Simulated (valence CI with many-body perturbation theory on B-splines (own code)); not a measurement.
## Mt⁷⁸⁺: what the settings do

Computed by valence CI with perturbative core correlation (CI+MBPT): three valence electrons over a frozen Dirac-Fock core [Ar] 3d10, a basis of 6 s, 6 p, 5 d, 3 f, 1 g functions for each j, with the one-electron correlation potential Σ1, the two-electron term Σ2, the three-electron term Σ3, Breit, model QED; selected CI, second order for the rest, scaled by the run's own slope (own B-spline code, finite nucleus).

The last digits are not significant, and no measured levels were compared; by estimate large intervals hold to a few tenths of a per cent, small ones and those within an open d or f shell to about a per cent.

The reference run has the lowest level (4s^2 4p1/2) J=1/2 and an ionisation energy of 7149.54 eV. Its largest variational space holds 2987 state functions.

Levels are named by their leading jj configuration (3d3/2^4 stands for four electrons in 3d with j = 3/2), which in mixed levels can hold well under half, so a name can repeat and another be missing. Letters in brackets count levels of one name in rising energy.

```csv
Level,Reference (cm⁻¹),Shift (cm⁻¹)
(4s 4p1/2^2) J=1/2,1630650,+238
(4s^2 4p3/2) J=3/2,6620420,-671
(4s 4p1/2 4p3/2) J=3/2 [a],8043650,-431
(4s 4p1/2 4p3/2) J=5/2,8169890,-432
(4s 4p1/2 4p3/2) J=3/2 [b],8323160,-426
(4s 4p1/2 4p3/2) J=1/2,8348310,-435
(4s^2 4d3/2) J=3/2,9010670,-290
(4p1/2^2 4p3/2) J=3/2,9945990,-189
(4s^2 4d5/2) J=5/2,10204300,-514
(4s 4p1/2 4d3/2) J=3/2 [a],10310500,-42
(4s 4p1/2 4d3/2) J=5/2,10434300,-41
(4s 4p1/2 4d3/2) J=1/2,10616000,-44
```

The ionisation energy moves by -0.27 eV.

Q: Which of these changes was made?
A. scale of Σ1 1 → 0
B. scale of Σ1 1 → 0.9
C. highest l with Σ1, explicit Σ2 and valence Breit (higher l get mean screening factors) 3 → 0
D. highest l in the core sums 6 → 3

A: B. scale of Σ1 1 → 0.9.

Timing: 5 timed runs behind this took 9.5 to 18 s of wall time each (median 18 s), on one thread of Arm Neoverse V2. The hosts were shared, so the times are rough.
